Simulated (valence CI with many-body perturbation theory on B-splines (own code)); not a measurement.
The numbers below are computed, except where a source is named.
Basis-set convergence for Bk XXXIV

Level of theory: relativistic CI+MBPT: four valence electrons over a frozen Dirac-Fock core [Kr] 4d10 4f14, radial functions for each j: 9 s, 9 p, 8 d, 6 f, 3 g, 1 h, with the one-electron correlation potential Σ1 (screened to all orders), the two-electron term Σ2, the three-electron term Σ3, Breit, model QED; selected single and double excitations, second order for the rest (own B-spline code, finite nucleus).

The last digits are not significant, and no measured levels were compared; by estimate large intervals hold to a few tenths of a per cent, small ones and those within an open d or f shell to about a per cent. The list stops below the first excitations out of the core.

The reference run has the lowest level (5s^2 5p1/2^2) J=0 and an ionisation energy of 1199.57 eV. Its largest variational space holds 15233 state functions.

Levels are named by their leading jj configuration (3d3/2^4 stands for four electrons in 3d with j = 3/2), which in mixed levels can hold well under half, so a name can repeat and another be missing.

Changed runs:
A. basis 6 s, 6 p, 5 d, 3 f, 1 g
B. basis 5 s, 5 p, 4 d, 2 f

Excitation energies of the reference run in cm⁻¹, and shifts in cm⁻¹:

```json
{"Level": "(5s^2 5p1/2 5p3/2) J=1", "Reference": "784244", "A": "-146", "B": "-390"}
{"Level": "(5s^2 5p1/2 5p3/2) J=2", "Reference": "807246", "A": "-56", "B": "-40"}
{"Level": "(5s 5p1/2^2 5p3/2) J=2", "Reference": "1405470", "A": "-161", "B": "-319"}
{"Level": "(5s 5p1/2^2 5p3/2) J=1", "Reference": "1481620", "A": "-22", "B": "+126"}
{"Level": "(5s^2 5p3/2^2) J=2", "Reference": "1609840", "A": "-162", "B": "-304"}
{"Level": "(5s^2 5p3/2^2) J=0", "Reference": "1659980", "A": "-41", "B": "+122"}
{"Level": "Ionisation energy (eV)", "Reference": "1199.57", "A": "-0.047", "B": "-0.13"}
```

Cost: 3 timed runs behind this took 89 s to 2.1 min of wall time each, on one thread of Arm Neoverse N1. The hosts were shared with other jobs.
